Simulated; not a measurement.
Start from `C[N]([SiH3])[GaH2]` and change one atom or group to get `C[SiH2]N(C)[SiH3]`.

PBE0-D4/def2-TZVP geometries, multiplicity 1. Each molecule was computed in one conformer, which needn't be the lowest.

Scalar relativity is left out up to krypton.

```csv
property,`C[N]([SiH3])[GaH2]`
HOMO–LUMO gap (PBE/def2-TZVPP) / eV,4.02
"ideal-gas entropy at 298 K and 1 bar (rigid rotor, harmonic PBE0-D4/def2-TZVP) / J/(mol·K)",355
LUMO energy (PBE0/def2-TZVPP) / eV,-1.10
size of the dipole moment (ωB97M-V/def2-TZVPP) / D,0.86
HOMO energy (ωB97M-V/def2-TZVPP) / eV,-9.35
size of the dipole moment (PBE/def2-TZVPP) / D,0.85
```

Question: What does the change do to each property? (An estimate is asked.)

Answer: The calculation gave: 
| property | `C[SiH2]N(C)[SiH3]` | shift |
| --- | --- | --- |
| HOMO–LUMO gap (PBE/def2-TZVPP) / eV | 5.18 | 1.16 |
| ideal-gas entropy at 298 K and 1 bar (rigid rotor, harmonic PBE0-D4/def2-TZVP) / J/(mol·K) | 399 | 44 |
| LUMO energy (PBE0/def2-TZVPP) / eV | 0.40 | 1.50 |
| size of the dipole moment (ωB97M-V/def2-TZVPP) / D | 1.24 | 0.38 |
| HOMO energy (ωB97M-V/def2-TZVPP) / eV | -9.21 | 0.14 |
| size of the dipole moment (PBE/def2-TZVPP) / D | 1.27 | 0.42 |

With PBE0 the HOMO rises by 0.16 eV and the LUMO rises by 1.50 eV, so the gap widens by about 1.34 eV. PBE moves the HOMO by 0.26 eV and ωB97M-V by 0.14 eV. The zero-point energy changes by 106.2 kJ/mol with +12 modes. Dipoles are sizes alone; their direction can turn. Modes under 60 cm⁻¹, often nearly free rotors, make the harmonic entropy too high.

Positive LUMOs are unbound, so they and the gaps depend on the basis.

Wall times of runs on species here (12 to 16 atoms): PBE0-D4/def2-TZVPP single point (2 runs), 2.7 to 4.2 s each on 2 to 4 threads, plus one NVIDIA H100 GPU for one of the runs; PBE0-D4/def2-TZVP vibrational analysis (2 runs), 88 s to 2.7 min each on 2 to 4 threads, plus one NVIDIA H100 GPU for one of the runs. They ran on AMD EPYC 7R13 or Arm Neoverse V2. The hosts and some GPUs were shared, so the times are rough. The program was a development build.
